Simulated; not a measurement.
Task: The mean radii <r> (bohr) of the occupied orbitals of an atom or ion are listed with their occupations. Method: scalar-relativistic Kohn-Sham, r2SCAN, spin-polarised, spherical densities, finite nucleus; meta-GGA in the generalised Kohn-Sham scheme; Fermi nuclear charge, rms radius of each element as measured or else 0.836 A^(1/3) + 0.57 fm; computed with a radial shooting solver on a logarithmic mesh with Libxc functionals.

| orbital | occ. | <r> |
|---|---|---|
| 1s | 2 | 0.01457 |
| 2s | 2 | 0.06119 |
| 2p | 6 | 0.05640 |
| 3s | 2 | 0.1577 |
| 3p | 6 | 0.1610 |
| 3d | 10 | 0.1463 |
| 4s | 2 | 0.3438 |
| 4p | 6 | 0.3683 |
| 4d | 10 | 0.3841 |
| 4f | 14 | 0.3878 |
| 5s | 2 | 0.7337 |
| 5p | 6 | 0.8262 |
| 5d | 10 | 0.9956 |
| 6s | 2 | 1.681 |
| 6p | 6 | 2.056 |

Name the element and its charge. Open shells, if any, are filled with parallel spins first.

Result: Z = 88, radium, charge +2: Ra2+ in [Rn]. The 1s radius gives Z: for a bare nucleus <r> = (2 gamma + 1)/(2Z) with gamma = sqrt(1 - (Z/c)^2), 0.01439 bohr for Z = 88, and screening makes it slightly larger (0.01457 here). The occupations add up to 86, and the charge is Z minus that.

Run time: the run behind this took 0.36 s on one thread (processor not recorded).
